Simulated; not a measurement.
A set of 12 reactions (hydrogen abstraction), with CCSD(T)/CBS values in kJ/mol:

```csv
reaction,ΔE
`[GeH3][SnH3]` + `[CH3]`• → `[GeH3][SnH2]`• + CH₄,-138.1
`BN` + F• → `B[NH]`• + H–F,-79.6
`FC(Cl)Cl` + `[OH]`• → `F[C](Cl)Cl`• + H₂O,-89.3
`C=CCO` + `[CH3]`• → `C=CC[O]`• + CH₄,8.5
`FC(Cl)Cl` + Cl• → `F[C](Cl)Cl`• + HCl,-10.3
`[CH3][GeH2][SeH]` + Cl• → `[CH3][GeH][SeH]`• + HCl,-80.1
`[CH3][Al]([CH3])[F]` + `[CH3]`• → `[CH2][Al]([CH3])[F]`• + CH₄,-30.2
`C=CCO` + F• → `C=CC[O]`• + H–F,-115.1
`S[SiH2]Cl` + H• → `S[SiH]Cl`• + H₂,-55.9
`CC(C)S` + `F[C](F)F`• → `CC(C)[S]`• + `FC(F)F`,-87.0
`N[SiH](F)F` + H• → `[NH][SiH](F)F`• + H₂,54.8
`[NH2][SnH]([NH2])[NH2]` + `[OH]`• → `[NH2][Sn]([NH2])[NH2]`• + H₂O,-211.0
```

Calculated with an electronic-structure code (gas phase, PBE0-D4/def2-TZVP geometries, no zero-point term in ΔE). CCSD(T)/CBS is the MP2 limit (def2-TZVPP, def2-QZVPP) plus CCSD(T) − MP2 in def2-TZVPP, frozen cores. This one scheme is used for every species, atoms too. DFT in def2-TZVPP. B3LYP here is the variant with VWN-RPA as its local correlation; programs differ in this. Open shells (•) are unrestricted, without spin–orbit coupling. Spin–orbit coupling would lower the free atoms: a little for Cl, F. def2 core potentials past Kr. For Ge, Se, Sn outer-core shells are correlated without core-valence functions, so the limit isn't a true one: a few kJ/mol of doubt a bond, and 10 to 20 or more in all where bonds break to atoms. Scalar relativity is left out up to krypton. Each species was taken in one conformer, which may not be the lowest.

(1) Give the mean, mean absolute and largest difference (level minus CCSD(T)/CBS, kJ/mol) for: PBE-D4, r2SCAN-D4, B2PLYP, PBE, B3LYP, HF/def2-TZVPP, MP2/def2-TZVPP, SCS-MP2/def2-TZVPP, CCSD/def2-TZVPP, CCSD(T)/def2-TZVPP, HF/def2-QZVPP, MP2/def2-QZVPP, HF/CBS(def2), MP2/CBS(def2). (An estimate is asked.)

The largest T1 diagnostic in the set is 0.030, for `B[NH]`• (customary mark 0.045).

CCSD(T)/CBS is a level of theory with its own doubt, and the functionals carry their triple-zeta basis error, so these figures describe this set and don't rank the functionals.

## Answers

(1) The calculation gave: 
| level | mean | mean absolute | largest |
| --- | --- | --- | --- |
| PBE-D4 | -15.8 | 19.1 | -35.6 |
| r2SCAN-D4 | -9.8 | 12.8 | -24.5 |
| B2PLYP | -3.0 | 4.0 | -10.6 |
| PBE | -16.6 | 19.5 | -36.6 |
| B3LYP | -9.2 | 9.7 | -21.6 |
| HF/def2-TZVPP | 28.0 | 39.5 | 97.4 |
| MP2/def2-TZVPP | 4.7 | 9.7 | 26.0 |
| SCS-MP2/def2-TZVPP | 7.7 | 9.4 | 22.9 |
| CCSD/def2-TZVPP | 5.0 | 8.8 | 20.4 |
| CCSD(T)/def2-TZVPP | 2.9 | 5.1 | 11.0 |
| HF/def2-QZVPP | 27.3 | 38.7 | 95.4 |
| MP2/def2-QZVPP | 2.8 | 10.7 | 28.6 |
| HF/CBS(def2) | 27.2 | 38.6 | 95.2 |
| MP2/CBS(def2) | 1.8 | 11.7 | 30.7 |

Wall-clock times of runs on species here (2 to 12 atoms): PBE-D4/def2-TZVPP single point (29 runs), 0.1 to 11 s each on 2 to 4 threads; PBE0-D4/def2-TZVPP single point (29 runs), 0.05 to 14 s each on 2 to 4 threads; CCSD(T)/def2-QZVPP single point (10 runs), 0.15 to 44 s each on 2 to 4 threads, plus one NVIDIA H100 GPU for one of the runs; PBE0-D4/def2-TZVP relaxation (29 runs), 0.15 s to 2 min each on 2 to 4 threads, plus one NVIDIA H100 GPU for one of the runs; CCSD(T)/def2-TZVPP single point (29 runs), 0.1 s to 18 min each on 2 to 4 threads, plus one NVIDIA H100 GPU for 3 of the runs; PBE0-D4/def2-TZVP vibrational analysis (28 runs), 0.15 s to 2.8 min each on 2 to 4 threads. They ran on various AMD EPYC, Arm Neoverse and Intel Xeon processors (where recorded). Some hosts and some GPUs were shared, so the times are rough. The program was a development build.
